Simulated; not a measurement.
System: sum formula H4SiO3, net charge 0, singlet state. 
Coordinates optimised at B3LYP-D3(BJ)/def2-TZVP:
SMILES: O[SiH](O)O
```xyz
8

Si    -0.0587    -0.0072     0.3320
O     -0.8045     1.2476    -0.4287
O     -0.6054    -1.3510    -0.4279
O      1.5735     0.0304     0.2488
H     -0.3525     0.0077     1.7720
H     -0.6704     2.1355    -0.0886
H     -1.4537    -1.2902    -0.8746
H      1.9903    -0.1684    -0.5943
```
Charge 0, spin multiplicity 1.

Quantity: atomisation energy (electronic, to ground-state atoms), in kcal/mol. Correlated levels leave the core frozen unless marked. Open shells are spin-unrestricted. No spin-orbit coupling. Non-relativistic. The coupled-cluster limit lacks core correlation, which all-electron functionals hold. CBS marks a two-point X^-3 extrapolation of the correlation energy; Hartree-Fock from the larger set.

```json
[
 {"level": "BLYP-D4/def2-TZVPD", "program": "unnamed code + dftd4", "atomisation energy (kcal/mol)": "746.5"},
 {"level": "r2SCAN-D4/def2-TZVPD", "program": "unnamed code + dftd4", "atomisation energy (kcal/mol)": "(withheld)"},
 {"level": "CAM-B3LYP-D4/def2-TZVPD", "program": "unnamed code + dftd4", "atomisation energy (kcal/mol)": "751.9"},
 {"level": "LC-wPBE-D3(BJ)/def2-TZVPD", "program": "unnamed code + dftd3", "atomisation energy (kcal/mol)": "745.3"},
 {"level": "LC-wPBE/def2-TZVPD", "program": "unnamed code", "atomisation energy (kcal/mol)": "742.6"},
 {"level": "SCS-MP2/cc-pV(T+d)Z", "program": "unnamed code", "atomisation energy (kcal/mol)": "746.6"},
 {"level": "CCSD/cc-pV(T+d)Z", "program": "unnamed code", "atomisation energy (kcal/mol)": "720.3"},
 {"level": "CCSD(T)/CBS(cc-pV(T+d)Z,cc-pV(Q+d)Z)", "program": "unnamed code", "atomisation energy (kcal/mol)": "(withheld)"}
]
```

Q: Fill in the missing entries.

A: 
- r2SCAN-D4/def2-TZVPD, atomisation energy (kcal/mol): 748.8
- CCSD(T)/CBS(cc-pV(T+d)Z,cc-pV(Q+d)Z), atomisation energy (kcal/mol): 758.1
